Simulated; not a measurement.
The germanium ion Ge2+, 30 electrons, occupied as [Ar] 3d10 4s2.

All-electron calculation, scalar-relativistic Kohn-Sham, LDA (Slater exchange, Perdew-Wang correlation), spin-polarised, spherical densities, point nucleus. Program: a radial shooting solver on a logarithmic mesh with Libxc functionals.

Energy parts (hartree):
| part | energy |
|---|---|
| total | -2095.04176 |
| kinetic | 2132.24052 |
| electron-nucleus | -5030.53680 |
| Hartree | 879.27068 |
| exchange-correlation | -76.01616 |

Orbitals (lengths in bohr, moments of r in powers of bohr):
orbital  occ.  eigenvalue (hartree)      <r>   <1/r>
1s          2             -402.8284  0.04707   32.33
2s          2             -51.06509   0.2104   7.094
2p          6             -44.76777   0.1839   6.963
3s          2              -6.90192   0.6254   2.282
3p          6              -4.97786   0.6476   2.130
3d         10              -1.82088   0.7321   1.787
4s          2              -1.08894    1.933  0.6785

The highest occupied level is 4s at -29.632 eV. Summed over all electrons, <r^2> = 19.57 bohr^2, which gives a Langevin (diamagnetic) susceptibility term of -15.5 x 10^-6 cm^3/mol. For comparison, the ionisation energy in NIST's Atomic Spectra Database is 34.058 eV (measured). In exact Kohn-Sham theory the highest level is minus the ionisation energy, but local and semilocal functionals leave it too shallow, through self-interaction and a potential that decays too fast; potentials with the right tail come closer. The density falls to 0.001 e/bohr^3 at r = 3.40 bohr.

The run behind this took 0.23 s of wall time on one thread (processor not recorded).
